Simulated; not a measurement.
Cartesian coordinates in Å:
```
C -1.009 2.361 0.298
C 0.204 2.199 1.220
C 0.928 0.862 0.992
C 0.697 0.370 -0.432
C 1.632 -0.751 -0.876
C 1.284 -2.110 -0.288
C -0.154 -2.471 -0.623
C -1.098 -1.406 -0.092
C -0.786 -0.004 -0.610
C -1.701 1.025 0.079
H -1.706 3.089 0.721
H -0.696 2.770 -0.668
H 0.896 3.030 1.057
H -0.118 2.269 2.263
H 0.566 0.113 1.704
H 1.999 0.972 1.190
H 0.903 1.222 -1.092
H 2.665 -0.478 -0.633
H 1.584 -0.832 -1.969
H 1.409 -2.093 0.802
H 1.974 -2.869 -0.668
H -0.415 -3.449 -0.207
H -0.262 -2.554 -1.712
H -1.038 -1.401 1.004
H -2.138 -1.651 -0.334
H -0.993 0.005 -1.688
H -2.006 0.631 1.057
H -2.623 1.152 -0.494
```

The species carries charge 0 and has multiplicity 1.

Problem. List the PBE0/def2-TZVPP orbital energies in eV. (Estimate.)

Solution. The calculation gave: Occupied: -277.95, -277.90, -277.81, -277.79, -277.77, -277.76, -277.76, -277.76, -277.75, -277.74, -23.79, -22.34, -21.24, -20.47, -19.82, -17.55, -17.02, -16.58, -15.62, -14.33, -13.79, -13.16, -12.39, -12.30, -12.02, -11.77, -11.06, -10.50, -10.29, -10.20, -10.04, -9.72, -9.48, -9.26, -8.97, -8.74, -8.03, -7.90, -7.87. Lowest empty: 1.05, 1.35, 1.63, 1.96, 2.42, 2.51, 2.57, 2.71.
